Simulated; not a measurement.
Results of a calculation; reference values are marked as such.
Species: Ir IV. Configuration: [Xe] 4f14 5d6.

Code: a radial shooting solver on a logarithmic mesh with Libxc functionals. Model: Dirac Kohn-Sham, PBE, spin-unpolarised, spherical densities, point nucleus; open shells fill j = l - 1/2 first.

Energy parts (hartree):
| part | energy |
|---|---|
| total | -17855.9852 |
| kinetic | 20355.8966 |
| electron-nucleus | -44738.2389 |
| Hartree | 6874.3549 |
| exchange-correlation | -347.9979 |

Orbitals (lengths in bohr, moments of r in powers of bohr):
orbital  occ.  eigenvalue (hartree)       <r^4>      <r^2>
1s1/2       2             -2794.884   4.807e-07  0.0004193
2s1/2       2             -489.4909  0.00007079   0.006358
2p1/2       2             -468.8796  0.00004232   0.004517
2p3/2       4             -409.0585  0.00006394   0.005710
3s1/2       2             -115.3603    0.002590    0.04137
3p1/2       2             -106.1408    0.002270    0.03783
3p3/2       4             -93.04205    0.003079    0.04431
3d3/2       4             -77.67657    0.002061    0.03413
3d5/2       6             -74.84653    0.002260    0.03590
4s1/2       2             -25.51531     0.05931     0.2023
4p1/2       2             -21.62720     0.06395     0.2074
4p3/2       4             -18.52926     0.08633     0.2411
4d3/2       4             -12.16361      0.1063     0.2578
4d5/2       6             -11.58864      0.1166     0.2701
4f5/2       6              -3.49380      0.2549     0.3454
4f7/2       8              -3.37911      0.2710     0.3556
5s1/2       2              -4.73806       1.667      1.071
5p1/2       2              -3.51474       2.418      1.269
5p3/2       4              -3.01053       3.418      1.507
5d3/2       4              -1.37845       12.13      2.686
5d5/2       2              -1.32544       13.63      2.847

The highest occupied level is 5d5/2 at -36.067 eV. For comparison, the ionisation energy in NIST's Atomic Spectra Database is 40 eV (theoretical). In exact Kohn-Sham theory the highest level is minus the ionisation energy, but local and semilocal functionals leave it too shallow, through self-interaction and a potential that decays too fast; potentials with the right tail come closer. Summed over all electrons, <r^2> = 37.23 bohr^2, which gives a Langevin (diamagnetic) susceptibility term of -29.5 x 10^-6 cm^3/mol.

Beside tabulated values, note that spin-unpolarised runs miss the spin-polarisation part of the exchange energy of open shells.

The calculation behind this needed 0.25 s on one thread (processor not recorded).
